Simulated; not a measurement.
One change: `[F][Ga]([F])[CH2][SeH]` becomes `[CH3][Ga]([F])[F]`.

PBE0-D4/def2-TZVP geometries, multiplicity 1. Each molecule was computed in one conformer, which needn't be the lowest.

Scalar relativity is left out up to krypton. Spin–orbit coupling is left out; it splits and shifts lone-pair levels of the heavy atoms by tenths of an eV.

```tsv
property	`[F][Ga]([F])[CH2][SeH]`
HOMO–LUMO gap (ωB97M-V/def2-TZVPP) / eV	9.74
LUMO energy (PBE0/def2-TZVPP) / eV	-1.39
size of the dipole moment (ωB97M-V/def2-TZVPP) / D	3.26
HOMO energy (ωB97M-V/def2-TZVPP) / eV	-9.34
LUMO energy (B3LYP/def2-TZVPP) / eV	-1.71
HOMO energy (PBE/def2-TZVPP) / eV	-6.05
```

What does the change do to each property? (Estimate.)

The program gave:
| property | `[CH3][Ga]([F])[F]` | shift |
| --- | --- | --- |
| HOMO–LUMO gap (ωB97M-V/def2-TZVPP) / eV | 12.85 | 3.11 |
| LUMO energy (PBE0/def2-TZVPP) / eV | -0.76 | 0.63 |
| size of the dipole moment (ωB97M-V/def2-TZVPP) / D | 3.48 | 0.22 |
| HOMO energy (ωB97M-V/def2-TZVPP) / eV | -11.89 | -2.55 |
| LUMO energy (B3LYP/def2-TZVPP) / eV | -1.15 | 0.56 |
| HOMO energy (PBE/def2-TZVPP) / eV | -8.11 | -2.06 |

With PBE0 the HOMO falls by 2.41 eV and the LUMO rises by 0.63 eV, so the gap widens by about 3.04 eV. PBE moves the HOMO by -2.06 eV and ωB97M-V by -2.55 eV. Dipoles are sizes alone; their direction can turn.

Positive LUMOs are unbound, so they and the gaps depend on the basis.

B3LYP here is the variant with VWN-RPA as its local correlation; programs differ in this.

Wall times of runs on species here (7 to 8 atoms): PBE0-D4/def2-TZVPP single point (2 runs), 3.3 to 4.6 s each; B97M-V/def2-TZVPP single point (2 runs), 8.5 to 11 s each; wB97M-V/def2-TZVPP single point (2 runs), 11 to 16 s each; PBE0-D4/def2-TZVP relaxation (2 runs), 21 s to 1.8 min each; PBE0-D4/def2-TZVP vibrational analysis (2 runs), 89 s to 3.2 min each. They ran on 4 threads of Arm Neoverse V2 (where recorded). Some hosts were shared with other jobs. The program was a development build.
